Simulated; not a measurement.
Reactions of `N[CH]([SiH3])[ZnH]`.

Isolated molecules relaxed with PBE0-D4/def2-TZVP; ΔE leaves out vibrations. CCSD(T)/CBS adds triple-zeta CCSD(T) − MP2 to the extrapolated MP2 energy (def2 sets, frozen cores). This one scheme is used for every species. DFT in def2-TZVPP. For As outer-core shells are correlated without core-valence functions, which leaves a few kJ/mol of doubt a bond. Scalar relativity is left out up to krypton. Each species was taken in one conformer, which may not be the lowest.

```
                                                                       reaction  CCSD(T)/CBS(def2) (kJ/mol)
                      `N[CH]([SiH3])[ZnH]` + CH₃NH₂ → `CNC(N)[SiH3]` + `[ZnH2]`                          28
                     `N[CH]([SiH3])[ZnH]` + `BNC` → `B[N](C)[ZnH]` + `NC[SiH3]`                         -48
                `N[CH]([SiH3])[ZnH]` + `[AsH3]` → `NC([SiH3])[AsH2]` + `[ZnH2]`                           1
                     `N[CH]([SiH3])[ZnH]` + `NCN` → `NCN[SiH3]` + `N[CH2][ZnH]`                         -50
                         `N[CH]([SiH3])[ZnH]` + CH₄ → `[CH3][ZnH]` + `NC[SiH3]`                           ?
`N[CH]([SiH3])[ZnH]` + `[CH3][AlH][OH]` → `[CH3][AlH][O][SiH3]` + `N[CH2][ZnH]`                           ?
                        `N[CH]([SiH3])[ZnH]` + `BC` → `C[BH][ZnH]` + `NC[SiH3]`                           1
             `N[CH]([SiH3])[ZnH]` + `O[SiH2]F` → `F[SiH2][O][ZnH]` + `NC[SiH3]`                        -113
            `N[CH]([SiH3])[ZnH]` + `CO[AsH2]` → `CO[AsH][SiH3]` + `N[CH2][ZnH]`                         -22
                      `N[CH]([SiH3])[ZnH]` + CH₃OH → `O[CH2][ZnH]` + `NC[SiH3]`                           ?
```

Task: Fill in the missing values. (Estimate.)

Result: Computed: `N[CH]([SiH3])[ZnH]` + CH₄ → `[CH3][ZnH]` + `NC[SiH3]`: -6.5 kJ/mol; `N[CH]([SiH3])[ZnH]` + `[CH3][AlH][OH]` → `[CH3][AlH][O][SiH3]` + `N[CH2][ZnH]`: -113.2 kJ/mol; `N[CH]([SiH3])[ZnH]` + CH₃OH → `O[CH2][ZnH]` + `NC[SiH3]`: +16.2 kJ/mol.

Largest T1 diagnostic: 0.016, for `[ZnH2]`.

Wall times of runs on species here (3 to 15 atoms): PBE0-D4/def2-TZVPP single point (24 runs), 0.25 to 8 s each on 2 to 4 threads; PBE0-D4/def2-TZVP relaxation (24 runs), 0.85 s to 2.6 min each on 2 to 4 threads; CCSD(T)/def2-TZVPP single point (16 runs), 0.55 s to 17 min each on 2 to 4 threads, plus one NVIDIA H100 GPU for one of the runs; PBE0-D4/def2-TZVP vibrational analysis (19 runs), 1.7 s to 13 min each on 2 to 4 threads. They ran on various AMD EPYC and Arm Neoverse processors (where recorded). Some hosts and some GPUs were shared, so the times are rough. The program was a development build.
